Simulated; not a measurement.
Geometry optimisation, DFT LDA, scalar-relativistic, plane waves, PAW.

input.yaml

```yaml
crystal:
  lattice:
    - [7.67918, 0.0, 0.0]
    - [0.0, 7.67918, 0.0]
    - [0.0, 0.0, 20.2555]
  atoms:
    - { symbol: H, position: [0.409392, 0.0, 0.0493693] }
    - { symbol: H, position: [0.090608, 0.0, 0.0493693] }
    - { symbol: H, position: [0.909392, 0.0, 0.0493693] }
    - { symbol: H, position: [0.590608, 0.0, 0.0493693] }
    - { symbol: H, position: [0.409392, 0.5, 0.0493693] }
    - { symbol: H, position: [0.090608, 0.5, 0.0493693] }
    - { symbol: H, position: [0.909392, 0.5, 0.0493693] }
    - { symbol: H, position: [0.590608, 0.5, 0.0493693] }
    - { symbol: Si, position: [0.25, 0.0, 0.0920984] }
    - { symbol: Si, position: [0.75, 0.0, 0.0920984] }
    - { symbol: Si, position: [0.25, 0.5, 0.0920984] }
    - { symbol: Si, position: [0.75, 0.5, 0.0920984] }
    - { symbol: Si, position: [0.25, 0.25, 0.1591173] }
    - { symbol: Si, position: [0.75, 0.25, 0.1591173] }
    - { symbol: Si, position: [0.25, 0.75, 0.1591173] }
    - { symbol: Si, position: [0.75, 0.75, 0.1591173] }
    - { symbol: Si, position: [0.0, 0.25, 0.2261361] }
    - { symbol: Si, position: [0.5, 0.25, 0.2261361] }
    - { symbol: Si, position: [0.0, 0.75, 0.2261361] }
    - { symbol: Si, position: [0.5, 0.75, 0.2261361] }
    - { symbol: Si, position: [0.0, 0.0, 0.2931549] }
    - { symbol: Si, position: [0.5, 0.0, 0.2931549] }
    - { symbol: Si, position: [0.0, 0.5, 0.2931549] }
    - { symbol: Si, position: [0.5, 0.5, 0.2931549] }
    - { symbol: Si, position: [0.25, 0.0969069, 0.358199] }
    - { symbol: Si, position: [0.75, 0.0969069, 0.358199] }
    - { symbol: Si, position: [0.25, 0.4030931, 0.3404261] }
    - { symbol: Si, position: [0.75, 0.4030931, 0.3404261] }
    - { symbol: Si, position: [-0.009704, 0.4023835, 0.5339537] }
    - { symbol: Cl, position: [0.2351271, 0.3625204, 0.500745] }
    - { symbol: Cl, position: [-0.0974953, 0.6341521, 0.500745] }
    - { symbol: Cl, position: [-0.1664843, 0.2104359, 0.500745] }
    - { symbol: Cl, position: [-0.009704, 0.4023835, 0.6336797] }
basis:
  ecutwfc: 420.0
kpoints:
  mp_grid: { grid: [2, 2, 1] }
hamiltonian:
  xc: lda
  pseudopotentials: { kind: paw, paw: { folder: soft_1 } }
scf:
  occupations: { method: gaussian, width: 0.05 }
  lower_state_search: "off"
relax:
  f_tol: 0.03
  max_steps: 60
  adjacent_minimum: "off"
  constraints: [{ sites: [0, 1, 2, 3, 4, 5, 6, 7, 8, 9, 10, 11] }]
```

Run as:

```bash
$ dft run input.yaml --threads 2 --pin off --max-ram 5120MiB --backend cpu --events-out ev --progress --plain --runs-dir out
```

Where does it end, and by what steps?

It converged. Limits of this set-up: coarse k mesh, slab without dipole correction, no dispersion correction for a molecule that may bind weakly, PAW files made for another functional. After 19 steps the energy has fallen by 1.298 eV; Cl33 moved furthest, 2.26 Å.

| step | energy less start (eV) | largest force component (eV/Å) | accepted |
| --- | --- | --- | --- |
| 0 | 0.0000 | 1.349 | yes |
| 1 | -0.6192 | 0.722 | yes |
| 2 | -0.8509 | 0.518 | yes |
| 3 | -1.0066 | 0.313 | yes |
| 4 | -1.0451 | 0.137 | yes |
| 5 | -1.0696 | 0.092 | yes |
| 6 | -1.0955 | 0.043 | yes |
| 7 | -1.1241 | 0.034 | yes |
| 8 | -1.1558 | 0.040 | yes |
| 9 | -1.1883 | 0.046 | yes |
| 10 | -1.2200 | 0.047 | yes |
| 11 | -1.2471 | 0.052 | yes |
| 12 | -1.2683 | 0.066 | yes |
| 13 | -1.2797 | 0.106 | yes |
| 14 | -1.2842 | 0.201 | yes |
| 15 | -1.2846 | 0.128 | yes |
| 16 | -1.2964 | 0.046 | yes |
| 17 | -1.2971 | 0.075 | yes |
| 18 | -1.1774 | 0.524 | no |
| 19 | -1.2984 | 0.010 | yes |

```xyz
33
Lattice="7.6792 0.0000 0.0000 0.0000 7.6792 0.0000 0.0000 0.0000 20.2555" Properties=species:S:1:pos:R:3
H 3.144 0.000 1.000
H 0.696 0.000 1.000
H 6.983 0.000 1.000
H 4.535 0.000 1.000
H 3.144 3.840 1.000
H 0.696 3.840 1.000
H 6.983 3.840 1.000
H 4.535 3.840 1.000
Si 1.920 0.000 1.865
Si 5.759 0.000 1.865
Si 1.920 3.840 1.865
Si 5.759 3.840 1.865
Si 1.921 1.923 3.132
Si 5.766 1.922 3.137
Si 1.915 5.754 3.239
Si 5.759 5.755 3.246
Si 0.008 1.871 4.422
Si 3.842 1.856 4.412
Si 0.002 5.788 4.623
Si 3.831 5.783 4.614
Si 0.014 0.088 5.914
Si 3.809 0.077 5.912
Si 0.006 3.775 5.869
Si 3.824 3.763 5.841
Si 1.912 0.491 7.254
Si 5.747 0.526 7.159
Si 1.916 2.674 6.545
Si 5.751 2.691 6.471
Si 0.490 4.430 9.965
Cl 2.315 4.269 9.075
Cl -0.580 5.844 8.993
Cl -0.445 2.653 9.843
Cl 0.755 4.963 11.887
```

Time of the run: 3 min on 2 threads of Intel(R) Xeon(R) Platinum 8488C (Sapphire Rapids), with other jobs on the host, peak memory 1.6 GiB.
